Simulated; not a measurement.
## Molecular dynamics of BrFGeH4

The input (input.yaml):

```yaml
crystal:
  periodic: [false, false, false]
  atoms:
    - { symbol: Ge, position_ang: [-0.143667, -1.0e-06, -0.154423] }
    - { symbol: F, position_ang: [-0.052921, -2.3e-05, 1.91241] }
    - { symbol: H, position_ang: [1.38728, 0.0, 0.007701] }
    - { symbol: H, position_ang: [-0.599388, 1.318724, -0.768814] }
    - { symbol: H, position_ang: [-0.599392, -1.31872, -0.768824] }
    - { symbol: Br, position_ang: [-2.657393, -1.6e-05, 1.061244] }
    - { symbol: H, position_ang: [-1.081016, 3.6e-05, 2.020404] }
basis:
  gaussian: { orbitals: def2-mTZVP }
hamiltonian:
  xc: pbe0
  dispersion: d4
md:
  timestep: 0.5
  n_steps: 200
  ensemble: nve
  temperature: 300.0
  initial_velocities: maxwell_boltzmann
  seed: 10357
```

Command:

```bash
$ dft run input.yaml --threads 2 --pin off --max-ram 3072MiB --backend cpu --events-out ev --progress --plain --runs-dir out
```

It starts at the highest image of a converged band, a first-order saddle point between two minima.

Output, in part (step lines, the closing report, with atoms numbered from 0):

```
md step     0: t =     0.00 fs  T =   300.0 K  F+E_penalty+E_count = -129329.50820757 eV  E_kin = 0.193890 eV  conserved = -129329.31431757 eV  (27 SCF iters)
md step     1: t =     0.50 fs  T =   293.0 K  F+E_penalty+E_count = -129329.50356721 eV  E_kin = 0.189340 eV  conserved = -129329.31422724 eV  (31 SCF iters)
md step     2: t =     1.00 fs  T =   272.2 K  F+E_penalty+E_count = -129329.49001514 eV  E_kin = 0.175949 eV  conserved = -129329.31406586 eV  (30 SCF iters)
md step     3: t =     1.50 fs  T =   241.5 K  F+E_penalty+E_count = -129329.46995753 eV  E_kin = 0.156092 eV  conserved = -129329.31386538 eV  (24 SCF iters)
md step     4: t =     2.00 fs  T =   205.5 K  F+E_penalty+E_count = -129329.44646826 eV  E_kin = 0.132811 eV  conserved = -129329.31365676 eV  (24 SCF iters)
md step     5: t =     2.50 fs  T =   169.2 K  F+E_penalty+E_count = -129329.42279303 eV  E_kin = 0.109326 eV  conserved = -129329.31346751 eV  (24 SCF iters)
md step     6: t =     3.00 fs  T =   137.1 K  F+E_penalty+E_count = -129329.40190299 eV  E_kin = 0.088583 eV  conserved = -129329.31331973 eV  (24 SCF iters)
md step     7: t =     3.50 fs  T =   112.8 K  F+E_penalty+E_count = -129329.38613289 eV  E_kin = 0.072904 eV  conserved = -129329.31322845 eV  (23 SCF iters)
[... lines left out ...]
Total energy: -129330.13840015 eV, -4752.7949230890 hartree
Atom 0 at     0.250099     0.004928    -0.206990 Å, force    -0.414384    -1.171524    -0.734809 eV/Å
Atom 1 at     0.371057    -0.005537     1.501076 Å, force     0.206491     0.036567     1.064613 eV/Å
Atom 2 at     1.688723    -0.192961    -0.724722 Å, force    -0.153234    -0.049431    -0.048901 eV/Å
Atom 3 at    -0.341385     1.331289    -0.576449 Å, force    -0.199176     0.611506    -0.258675 eV/Å
Atom 4 at    -0.761435    -1.178113    -0.525041 Å, force     0.690533     0.562369    -0.049669 eV/Å
Atom 5 at    -3.093355    -0.007039     1.203080 Å, force    -0.276008     0.181131     0.755289 eV/Å
Atom 6 at    -3.283057     0.345303     2.613641 Å, force     0.145777    -0.170618    -0.727847 eV/Å
Dipole moment:    -0.058347     0.079849    -0.207461 e Å
```

The steps, from the saved trajectory:

```
time (fs)  T (K)  potential energy less start (eV)  conserved less start (meV/atom)
        0    300                             0.000                             0.00
        3    137                             0.106                             0.14
        6    135                             0.107                             0.10
        9    157                             0.093                             0.04
       12     61                             0.156                             0.18
       15    256                             0.029                             0.01
       18    151                             0.097                             0.14
       21    193                             0.070                             0.09
       24    212                             0.057                             0.04
       27    105                             0.127                             0.18
       30    281                             0.013                             0.02
       33    222                             0.052                             0.15
       36    382                            -0.052                             0.09
       39    522                            -0.143                             0.03
       42    474                            -0.111                             0.17
       45    693                            -0.254                             0.00
       48    625                            -0.209                             0.14
       51    726                            -0.274                             0.09
       54    838                            -0.347                             0.02
       57    759                            -0.295                             0.18
       60    964                            -0.429                            -0.01
       63    885                            -0.377                             0.16
       66   1062                            -0.492                             0.06
       69   1158                            -0.554                             0.05
       72   1114                            -0.525                             0.13
       75   1201                            -0.582                             0.02
       78   1080                            -0.503                             0.12
       81   1064                            -0.493                             0.11
       84   1137                            -0.540                             0.03
       87   1056                            -0.487                             0.17
       90   1251                            -0.615                             0.02
       93   1248                            -0.612                             0.10
       96   1263                            -0.622                             0.11
       99   1339                            -0.671                             0.01
```

All steps were run. The conserved energy stayed within 0.19 meV per atom of its start (net change 0.055 meV per atom), so the integration is sound. The kinetic energy rose, since the run started high on the potential surface and went downhill. It ends in pieces (BrH + FGeH3), so much of that is their flight and rotation, not heat. A run of 0.1 ps of so small a system gives no equilibrium averages. The orbitals stay closed-shell, which can raise the energy where a bond breaks towards radicals; this wasn't checked here.

Between its relaxed ends the band would form Ge1–Br6, F2–H7 and break Ge1–F2, Br6–H7. These pairs go: Ge1–Br6 2.79 → 3.63 Å, F2–H7 1.03 → 3.84 Å, Ge1–F2 2.07 → 1.71 Å, Br6–H7 1.85 → 1.47 Å. In the last frame they stand as before the step (other bonds may differ from the relaxed reactants and products). It ends as BrH + FGeH3. Pairs count as bonded within 1.25 times the sum of covalent radii (0.12 Å more for H–H).

Last frame:

```xyz
7
Properties=species:S:1:pos:R:3
Ge 0.250 0.005 -0.207
F 0.371 -0.005 1.501
H 1.689 -0.193 -0.725
H -0.341 1.331 -0.576
H -0.761 -1.178 -0.525
Br -3.093 -0.007 1.203
H -3.283 0.345 2.614
```

Time of the run: 9.2 min on 2 threads of Arm Neoverse V1 (shared host), peak memory 0.23 GiB.
